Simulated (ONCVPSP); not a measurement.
lithium (Li) ONCV: all-electron and pseudo phase curves

Li (Z = 3), optimised norm-conserving Vanderbilt (ONCV), made with ONCVPSP 4.0.1 (LDA (Perdew-Wang 92), scalar-relativistic). Core none, reference 1s2 2s1. Waves: 1s+2s: rc 1.20 bohr, ncon 4, nbas 8, qcut 7.5 1/bohr, 3 projectors, debl 1.8 Ha; p scattering state at 0.23 Ha: rc 1.14 bohr, ncon 3, nbas 6, qcut 9.2 1/bohr, 2 projectors, debl 3.4 Ha; d scattering state at 0.02 Ha: rc 1.30 bohr, ncon 5, nbas 9, qcut 6.8 1/bohr, 1 projector. Local part: polynomial inside 1.00 bohr (lpopt 3, dvloc0 0 Ha). Core correction: none.

The phase is arctan(r·R′/R) of the radial function R(r), unwrapped; energies in Ha, scanned from -3 to 5 Ha. A pole is an energy at which the radial function vanishes at the test radius. The pseudo phase is shifted by a multiple of π to meet the all-electron one at the reference energy, and phase errors are pseudo minus all-electron; the curves can meet again beyond the range given. Levels narrower than the energy grid can be missing from the lists of poles.

For each channel, where are the poles, and over which energies does the pseudopotential scatter like the atom?

```
channel  radius (bohr)  reference energy (Ha)  poles, all-electron  poles, pseudo  unbroken range about the reference energy with phases within 0.05 rad  phase error 1 Ha above the reference energy (rad)
      s           1.22                  -0.11                -1.47          -1.47                                                        the whole range                                             +0.000
      p           1.16                   0.23                 4.89           4.89                                                        the whole range                                             -0.000
      d           1.32                   0.02                 none           none                                                        the whole range                                             +0.000
```

Phases in the s channel:

```tsv
E (Ha)	all-electron	pseudo
-2.98	0.698	0.698
-2.76	0.494	0.494
-2.54	0.148	0.148
-2.32	-0.373	-0.373
-2.10	-0.894	-0.894
-1.88	-1.239	-1.239
-1.66	-1.449	-1.449
-1.44	-1.587	-1.587
-1.22	-1.687	-1.687
-1.00	-1.768	-1.768
-0.78	-1.839	-1.839
-0.56	-1.905	-1.905
-0.34	-1.972	-1.972
-0.12	-2.042	-2.042
0.10	-2.119	-2.119
0.32	-2.207	-2.207
0.54	-2.311	-2.311
0.76	-2.435	-2.435
0.98	-2.586	-2.586
1.20	-2.766	-2.766
1.42	-2.974	-2.974
1.64	-3.200	-3.200
1.86	-3.422	-3.422
2.08	-3.624	-3.624
2.30	-3.796	-3.796
2.52	-3.938	-3.938
2.74	-4.052	-4.052
2.96	-4.144	-4.144
3.18	-4.220	-4.220
3.40	-4.283	-4.283
3.62	-4.335	-4.335
3.84	-4.380	-4.380
4.06	-4.418	-4.418
4.28	-4.452	-4.452
4.50	-4.481	-4.481
4.72	-4.507	-4.507
4.94	-4.531	-4.531
```

The ONCVPSP run behind this needed 3.1 s on one thread (processor not recorded).
